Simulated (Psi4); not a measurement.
Input for Psi4 (isopropyl radical with one C–H bond stretched to 1.25 times its length):
```
memory 2 GB

molecule {
0 2
C    -0.08073437    0.51425383    0.00202403
C     0.04477701   -0.19753283    1.29093157
C     0.04445320   -0.18802225   -1.29225504
H    -0.46360008    1.52072873    0.00525132
H     0.49405505    0.63740421    2.26985544
H     0.43018374    0.47888266   -2.06403124
H    -0.92265236   -0.59238384    1.63168364
H     0.72527311   -1.04407116    1.20462375
H     0.70335913   -1.05117986   -1.20587517
H    -0.92773804   -0.55458579   -1.64992641
}

set {
  basis def2-sv(p)
  reference uhf
  stability_analysis check
  scf_type pk
}

energy('scf')
print_variables()
```

### Question
What <S^2> does HF/def2-SV(P) (Psi4) give?

### Answer
0.765

### Question
What number of basis functions does HF/def2-SV(P) give?

### Answer
56

### Question
Give the total energy at the level HF/def2-SV(P).

### Answer
-117.503537 Ha

### Question
Estimate the nuclear repulsion energy that HF/def2-SV(P) returns for this input.

### Answer
75.0266 Eh

The stability analysis gives a positive lowest eigenvalue (0.14), so the SCF solution is a local minimum, though a lower one elsewhere isn't ruled out.
